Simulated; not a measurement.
All-electron atom: Eu3+ in [Xe] 4f5 6p1 (not the ground configuration). Method: Dirac Kohn-Sham, PW91, spin-unpolarised, spherical densities, point nucleus; open shells fill j = l - 1/2 first; computed with a radial shooting solver on a logarithmic mesh with Libxc functionals.

Radial electron density D(r) = 4 pi r^2 rho(r):

| r (bohr) | D(r) (e/bohr) |
|---|---|
| 0.001703 | 9.244 |
| 0.001982 | 11.69 |
| 0.002308 | 14.69 |
| 0.002687 | 18.35 |
| 0.003128 | 22.73 |
| 0.003641 | 27.90 |
| 0.004205 | 33.56 |
| 0.004895 | 40.30 |
| 0.005699 | 47.72 |
| 0.006634 | 55.59 |
| 0.007723 | 63.56 |
| 0.008991 | 71.14 |
| 0.01047 | 77.72 |
| 0.01219 | 82.67 |
| 0.01419 | 85.42 |
| 0.01651 | 85.70 |
| 0.01923 | 83.71 |
| 0.02238 | 80.30 |
| 0.02606 | 76.97 |
| 0.03033 | 75.61 |
| 0.03531 | 77.90 |
| 0.04111 | 84.50 |
| 0.04786 | 94.29 |
| 0.05572 | 104.2 |
| 0.06486 | 110.3 |
| 0.07551 | 109.4 |
| 0.0879 | 101.5 |
| 0.1015 | 91.37 |
| 0.1182 | 83.97 |
| 0.1376 | 84.53 |
| 0.1602 | 91.69 |
| 0.1865 | 97.65 |
| 0.2171 | 93.57 |
| 0.2527 | 77.34 |
| 0.2942 | 56.47 |
| 0.3425 | 42.27 |
| 0.3987 | 40.06 |
| 0.4642 | 44.83 |
| 0.5404 | 46.96 |
| 0.6291 | 41.44 |
| 0.7323 | 30.93 |
| 0.8526 | 21.13 |
| 0.9925 | 15.10 |
| 1.155 | 12.09 |
| 1.345 | 9.889 |
| 1.566 | 7.282 |
| 1.823 | 4.525 |
| 2.122 | 2.375 |
| 2.451 | 1.206 |
| 2.853 | 0.6823 |
| 3.322 | 0.4872 |
| 3.867 | 0.3466 |
| 4.502 | 0.1988 |
| 5.241 | 0.08674 |
| 6.101 | 0.02803 |
| 7.103 | 0.005885 |
| 8.269 | 0.0007628 |

D(r) has 4 maxima, at r = 0.0156, 0.0686, 0.193, 0.523 bohr, and minima at 0.0301, 0.126, 0.380 bohr, inside which lie 2.02, 11.16, 29.25 electrons.

Cost: the run behind this took 0.14 s of wall time on one thread (processor not recorded).
